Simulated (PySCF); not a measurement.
## Cu(py)Me: computed shieldings and shifts

Cu(py)Me, C6H8CuN.

Geometry:
```csv
atom,x (Å),y (Å),z (Å)
Cu1,0.016,-0.001,-1.874
N2,0.000,-0.001,0.071
C3,0.041,1.151,0.756
C4,0.033,1.194,2.145
C5,-0.021,-0.003,2.854
C6,-0.065,-1.200,2.142
C7,-0.053,-1.153,0.753
H8,0.083,2.066,0.160
H9,0.070,2.157,2.657
H10,-0.029,-0.004,3.946
H11,-0.108,-2.164,2.652
H12,-0.087,-2.068,0.156
C13,0.022,-0.001,-3.781
H14,-1.002,0.055,-4.191
H15,0.484,-0.919,-4.188
H16,0.584,0.856,-4.193
```

GIAO calculations in PySCF 2.14.0 with density-fitted response routines on the PBE0-D3(BJ)/def2-SVP structure: isolated species, non-relativistic, equivalent atoms averaged; basis pcSseg-1 (pcSseg-2 on Cu).

Q: Give the isotropic shieldings (ppm) with B3LYP, PBE, PBE0.

A: 
```json
{"atoms": "Cu1", "environment": "Cu bonded to C, N", "B3LYP": "674", "PBE": "154", "PBE0": "747"}
{"atoms": "N2", "environment": "nitrogen bonded to 2 C, Cu", "B3LYP": "-38.9", "PBE": "-24.1", "PBE0": "-30.6"}
{"atoms": "C3/C7", "environment": "carbon bonded to C, N, H", "B3LYP": "23.7", "PBE": "29.6", "PBE0": "29.2"}
{"atoms": "C5", "environment": "carbon bonded to 2 C, H", "B3LYP": "35.1", "PBE": "41.0", "PBE0": "40.4"}
{"atoms": "C4/C6", "environment": "carbon bonded to 2 C, H", "B3LYP": "48.1", "PBE": "50.6", "PBE0": "53.8"}
{"atoms": "C13", "environment": "carbon bonded to Cu, 3 H", "B3LYP": "201.7", "PBE": "199.6", "PBE0": "207.1"}
{"atoms": "H8/H12", "environment": "hydrogen on a carbon bonded to C, N", "B3LYP": "22.84", "PBE": "22.73", "PBE0": "22.61"}
{"atoms": "H10", "environment": "hydrogen on a carbon bonded to 2 C", "B3LYP": "23.67", "PBE": "23.65", "PBE0": "23.39"}
{"atoms": "H9/H11", "environment": "hydrogen on a carbon bonded to 2 C", "B3LYP": "24.10", "PBE": "24.01", "PBE0": "23.84"}
{"atoms": "H14/H15/H16", "environment": "hydrogen on a carbon bonded to Cu", "B3LYP": "32.26", "PBE": "32.00", "PBE0": "32.20"}
{"atoms": "HOMO–LUMO gap (eV)", "environment": "–", "B3LYP": "3.08", "PBE": "1.64", "PBE0": "3.39"}
```

Q: And the chemical shifts, against references computed in the same way?

A: 
```tsv
atoms	nucleus, reference	B3LYP	PBE	PBE0
N2	15N, NH3	302.5	289.2	296.3
C3/C7	13C, TMS	155.5	150.4	155.2
C5	13C, TMS	144.1	139.0	144.0
C4/C6	13C, TMS	131.1	129.4	130.6
C13	13C, TMS	-22.4	-19.6	-22.7
H8/H12	1H, TMS	8.55	8.46	8.66
H10	1H, TMS	7.72	7.55	7.87
H9/H11	1H, TMS	7.28	7.19	7.43
H14/H15/H16	1H, TMS	-0.88	-0.80	-0.93
```

Q: Which part of the shielding of Cu1 depends on the functional?

A: Diamagnetic: B3LYP 2407, PBE 2406, PBE0 2407 ppm; paramagnetic: B3LYP -1733, PBE -2252, PBE0 -1661 ppm. The diamagnetic part, set mainly by inner electrons, hardly moves; the paramagnetic part goes with low-lying magnetically allowed excitations and carries the spread.

Q: What couplings does PBE/pcJ-1 (pcSseg-1 on Cu) (spin–dipole term only in couplings to heteroatoms) give?

A: 1J(C3,H8) = 178.0, 1J(C4,H9) = 160.2, 1J(C5,H10) = 158.0, 1J(C13,H14) = 117.0, 1J(C3,C4) = 54.0, 1J(C4,C5) = 52.5, 1J(N2,C3) = -3.0, 2J(H14,H15) = -11.4, 2J(N2,C13) = -8.4, 2J(N2,H8) = -8.4, 2J(C4,H8) = 7.6, 2J(C3,H9) = 4.9, 2J(C3,C7) = -3.2, 3J(C3,C6) = 11.0 Hz (averaged over equivalent pairs; isotopes 13C, 1H, 15N).

Experimental scales use liquid or dissolved standards, which lie at an offset from isolated NH3 (liquid NH3: subtract about 20 ppm). Unscaled 15N shifts of sp2 nitrogen come out 20 to 40 ppm too high even then.

Wall time of the runs with 16 atoms in the input: B3LYP/pcSseg-1 Cu:pcSseg-2 NMR shielding, 49 s; PBE0/pcSseg-1 Cu:pcSseg-2 NMR shielding, 64 s; PBE/pcSseg-1 Cu:pcSseg-2 NMR shielding, 78 s; PBE/pcJ-1 Cu:pcSseg-1 indirect spin-spin coupling, 1.7 min. They ran on one thread of Arm Neoverse V1. Each time covers all that its run computed. The hosts were shared with other jobs, which can slow a run.
